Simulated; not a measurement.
The numbers below are computed, except where a source is named.
All-electron atom: Fr43+ in [Kr] 4d8 (the NIST ground configuration). Level of theory: Dirac Kohn-Sham, BP86, spin-unpolarised, spherical densities, finite nucleus; open shells fill j = l - 1/2 first; Fermi nuclear charge, rms radius 5.6951 fm (a radial shooting solver on a logarithmic mesh with Libxc functionals).

Normalised radial functions P(r) = r R(r) (large component), r in bohr:

```
   r/bohr * 3d5/2, o 4p1/2, + 4p3/2 (the largest magnitude, 2.67, reaches the edge; | marks zero, & curves that meet)
0.0008291                             &
 0.001054                             &
  0.00134                             &o
 0.001703                             &o
 0.002165                             &o
 0.002753                             &o
   0.0035                             *+o
 0.004449                             *+o
 0.005656                             *+ o
  0.00719                             * +o
  0.00914                             *  +o
  0.01162                             *   + o
  0.01477                             |*   + o
  0.01878                             | *   + o
  0.02387                             |  *    +o
  0.03035                             |    *   &
  0.03858                             |      & +
  0.04904                             |   o +    *
  0.06234                           o | +             *
  0.07925                     o   +   |                     *
   0.1007                 o +         |                         *
   0.1281                +o           |                          *
   0.1628                     +   o   |                       *
    0.207                             |  +    o         *
   0.2631                             |         *    +  o
   0.3345                             |    *              +o
   0.4252                             |*             o +
   0.5406                             *      o +
   0.6872                             * o+
   0.8736                             &+
    1.111                             &
```

3d5/2: eigenvalue -4861.8 eV, 0 radial nodes, <r> = 0.149 bohr, 90 % of the charge inside 0.229 bohr. 4p1/2: eigenvalue -2684.5 eV, 2 radial nodes at r = 0.0582, 0.177 bohr, <r> = 0.323 bohr, 90 % of the charge inside 0.463 bohr. 4p3/2: eigenvalue -2477.5 eV, 2 radial nodes at r = 0.0674, 0.195 bohr, <r> = 0.349 bohr, 90 % of the charge inside 0.499 bohr.

The run behind this took 0.13 s (wall time) on one thread (processor not recorded).
